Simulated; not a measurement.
Consider the hydrogenolysis of a Ga–O bond: `[OH][GaH][CH2][AlH2]` + H₂ → `[AlH2][CH2][GaH2]` + H₂O.

Computed with an electronic-structure code on PBE0-D4/def2-TZVP structures; ΔE is electronic, products minus reactants. CBS: MP2 limit from def2 TZ/QZ plus the TZ coupled-cluster correction, frozen cores. This one scheme is used for every species. Functionals use def2-TZVPP. B3LYP here is the variant with VWN-RPA as its local correlation; programs differ in this. For Ga outer-core shells are correlated without core-valence functions, which leaves a few kJ/mol of doubt a bond. Scalar relativity is left out up to krypton. Each species was taken in one conformer, which may not be the lowest.

`[OH][GaH][CH2][AlH2]`:

Cartesian coordinates in Å:
```
O 2.279 -0.365 0.994
Ga 1.390 -0.183 -0.554
C -0.356 0.702 -0.504
Al -1.779 -0.355 0.280
H 1.836 0.015 1.755
H 2.131 -0.809 -1.773
H -0.604 0.993 -1.530
H -0.217 1.601 0.109
H -1.987 -0.322 1.855
H -2.694 -1.279 -0.631
```

H₂:

Z-matrix (Å, degrees):
```
H
H 1 0.746
```

`[AlH2][CH2][GaH2]`:

Z-matrix (Å, degrees):
```
C
Ga 1 1.957
Al 1 1.939 2 116.4
H 1 1.095 2 107.2 3 -120.7
H 1 1.095 2 107.2 3 120.6
H 2 1.572 1 119.8 3 89.7
H 2 1.572 1 119.8 3 -89.2
H 3 1.589 1 120.0 2 89.2
H 3 1.589 1 120.1 2 -89.6
```

H₂O:

```xyz
3

O     0.342    0.124    0.139
H     0.192   -0.563   -0.514
H    -0.533    0.438    0.376
```

| level | ΔE (kJ/mol) | difference from CCSD(T)/CBS |
| --- | --- | --- |
| PBE-D4 | 52.6 | -0.4 |
| r2SCAN-D4 | 57.6 | 4.6 |
| PBE0-D4 | 45.7 | -7.3 |
| B3LYP-D4 | 53.2 | 0.2 |
| ωB97X-V | 51.8 | -1.2 |
| ωB97M-V | 50.1 | -2.9 |
| B2PLYP | 54.6 | 1.6 |
| PBE | 50.0 | -3.0 |
| r2SCAN | 56.9 | 3.9 |
| PBE0 | 43.4 | -9.6 |
| B3LYP | 49.0 | -4.0 |
| HF/def2-TZVPP | 37.2 | -15.8 |
| MP2/def2-TZVPP | 60.4 | 7.4 |
| SCS-MP2/def2-TZVPP | 57.7 | 4.7 |
| CCSD/def2-TZVPP | 49.1 | -3.9 |
| CCSD(T)/def2-TZVPP | 53.7 | 0.7 |
| HF/def2-QZVPP | 37.1 | -15.9 |
| MP2/def2-QZVPP | 59.9 | 6.9 |
| SCS-MP2/def2-QZVPP | 57.2 | 4.2 |
| HF/CBS(def2) | 37.1 | -15.9 |
| MP2/CBS(def2) | 59.7 | 6.7 |
| CCSD/CBS(def2) | 48.4 | -4.6 |
| CCSD(T)/CBS | 53.0 | 0 |

Largest T1 diagnostic among the species: 0.014.

The D4 term adds +4.2 kJ/mol with B3LYP and +2.3 kJ/mol with PBE0; it sums over pairs of atoms, weighted by their polarisabilities, and B3LYP, whose exchange is more repulsive, gets the larger term. In def2-TZVPP, CCSD(T) changes the Hartree–Fock value by +16.5 kJ/mol (the triples alone add +4.6 kJ/mol) and MP2 changes it by +23.1 kJ/mol. From PBE to PBE0 (25 % exact exchange), in def2-TZVPP and without D4, ΔE moves by −6.6 kJ/mol.

CCSD(T)/CBS has its own doubt, a few kJ/mol and more with outer-core shells, so smaller differences from it don't rank the levels.

Wall-clock times of runs on species here (2 to 10 atoms): B97M-V/def2-TZVPP single point (3 runs), 0.15 to 4.9 s each on 2 threads; PBE0-D4/def2-TZVP vibrational analysis (3 runs), 0.15 to 72 s each on 2 threads; PBE0-D4/def2-TZVPP single point (4 runs), 0.05 to 5 s each on 2 to 4 threads; wB97X-V/def2-TZVPP single point (4 runs), 0.15 to 13 s each on 2 to 4 threads; PBE0-D4/def2-TZVP relaxation (4 runs), 0.15 to 98 s each on 2 to 4 threads; MP2/def2-QZVPP single point (2 runs), 14 to 32 s each on 2 to 4 threads. They ran on Arm Neoverse N1 or Intel Xeon Platinum 8581C (where recorded). Some hosts were shared, so the times are rough. The program was a development build.
